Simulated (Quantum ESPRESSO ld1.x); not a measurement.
Results of a calculation; reference values are marked as such.
Problem. All-electron atom: Fm V in [Rn] 5f10 (the NIST ground configuration). Code: ld1.x of Quantum ESPRESSO 7.5. Model: scalar-relativistic Kohn-Sham, PBE, spin-unpolarised, spherical densities, point nucleus. Some entries of the table are withheld. Estimate them.

| orbital | occ. | eigenvalue (eV) | <1/r> (bohr^-1) |
|---|---|---|---|
| 1s | 2 | (1) | 145.0 |
| 2s | 2 | -27678.1 | (2) |
| 2p | 6 | -22192.9 | 26.91 |
| 3s | 2 | -7204.44 | (3) |
| 3p | 6 | -5712.71 | 10.45 |
| 3d | 10 | -4595.77 | 9.592 |
| 4s | 2 | -1956.76 | 5.454 |
| 4p | 6 | -1472.00 | 4.666 |
| 4d | 10 | -1046.43 | 4.208 |
| 4f | 14 | (4) | 3.870 |
| 5s | 2 | -486.710 | 2.524 |
| 5p | 6 | -331.317 | 2.139 |
| 5d | 10 | -185.244 | 1.801 |
| 6s | 2 | -105.445 | 1.091 |
| 6p | 6 | -67.5632 | 0.8591 |
| 5f | 10 | -51.5332 | 1.284 |
| 6d | 0 | -35.2839 | 0.5982 |
| 7s | 0 | -34.2968 | 0.4697 |
| 7p | 0 | -25.2589 | 0.3826 |
| 6f | 0 | -15.8320 | 0.3261 |

Solution. 
(1) 1s eigenvalue (eV): -143043
(2) 2s <1/r> (bohr^-1): 34.17
(3) 3s <1/r> (bohr^-1): 12.46
(4) 4f eigenvalue (eV): -616.086

Cost: the run behind this needed 1.1 s of wall time on one thread (processor not recorded).
